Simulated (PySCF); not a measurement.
## A survey of 29Si NMR shifts

PySCF calculation with GIAO PBE0/pcSseg-1 shieldings and GFN2-xTB structure; relativity neglected, a single conformation, fast rotation and ring inversion assumed for equivalent nuclei, no solvent model.

Shieldings were converted by a linear fit to measured shifts: 29Si (scatter 8.9 ppm rms, 25.8 ppm with the 6 outliers that the fit left out vs TMS, solution or neat liquid). Occasional misses reach two or three times the rms, and more in compound classes unlike the fitted ones.

Task: Give the 29Si shifts of `C=C(F)[Si]1(C(F)F)[SiH2]O[SiH2]1`, `C=PN([SiH3])[SiH3]`, `C=C[C@@]1(S(C)(=O)=O)[SiH2][C@H]1C`, `CC[C@]1(C(F)F)CO[SiH2]O1`, `FC(F)(F)CCC[SiH3]`.

Result: 
```csv
compound,environment,δ (ppm)
[CH2:1]=[C:2]([F:3])[Si:4]1([CH:5]([F:6])[F:7])[SiH2:8][O:9][SiH2:10]1,"Si4: silicon bonded to 2 C, 2 Si, in a 4-membered ring",6.3
[CH2:1]=[C:2]([F:3])[Si:4]1([CH:5]([F:6])[F:7])[SiH2:8][O:9][SiH2:10]1,"Si8/10: silicon bonded to O, Si, 2 H, in a 4-membered ring (×2)",-3.2
C=PN([SiH3])[SiH3],"silicon bonded to N, 3 H (×2)",-47.2
C=C[C@@]1(S(C)(=O)=O)[SiH2][C@H]1C,"silicon bonded to 2 C, 2 H, in a 3-membered ring",-99.3
CC[C@]1(C(F)F)CO[SiH2]O1,"silicon bonded to 2 O, 2 H, in a 5-membered ring",-8.2
FC(F)(F)CCC[SiH3],"silicon bonded to C, 3 H",-64.6
```

Task: Order these by 29Si shift, lowest first.
A. CC/C=C(/C)O[SiH2]CF
B. [SiH3]C[C@H]1CC=CCO1
C. CCO[SiH]1CC=CC1
D. N#C[C@@H]1CC[Si@H](P)NC1
E. C=C(C)[SiH2][C@H](F)OCC
F. C[C@@H]1[C@H](C#N)CN[Si@H]1P

Result: B (-72.2 ppm, silicon bonded to C, 3 H), E (-41.9 ppm, silicon bonded to 2 C, 2 H), A (-29.4 ppm, silicon bonded to C, O, 2 H), D (-19.6 ppm, silicon bonded to C, N, P, H, in a 6-membered ring), F (-8.3 ppm, silicon bonded to C, N, P, H, in a 5-membered ring), C (1.8 ppm, silicon bonded to 2 C, O, H, in a 5-membered ring).

Time and hardware: 11 timed runs behind this (PBE0/pcSseg-1 NMR shielding; inputs of 13 to 22 atoms) took 23 s to 2.2 min of wall time each (median 84 s), on one thread of various Arm Neoverse and Intel Xeon processors. The hosts were shared with other jobs, which can slow a run.
